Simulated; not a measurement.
Harmonic frequencies (cm⁻¹) at PBE0-D4/def2-TZVP from the program: 73, 102, 112, 217, 246, 273, 360, 423, 626, 682, 797, 1551, 2712, 3564, 3669.

Each molecule was computed in one conformer, which needn't be the lowest.

(1) Which molecule is it?
A. `C[S][InH2]`
B. `C#[C][In]([Cl])[Cl]`
C. `[NH2][In]([SH])[Br]`
D. `[SiH3][O][InH2]`

Answers

(1) C.

Wall-clock times of runs on species here: PBE0-D4/def2-TZVP vibrational analysis (4 runs), 87 s to 3.7 min each. They ran on 2 to 4 threads of Arm Neoverse V2 (where recorded). Some shared hosts; development build.
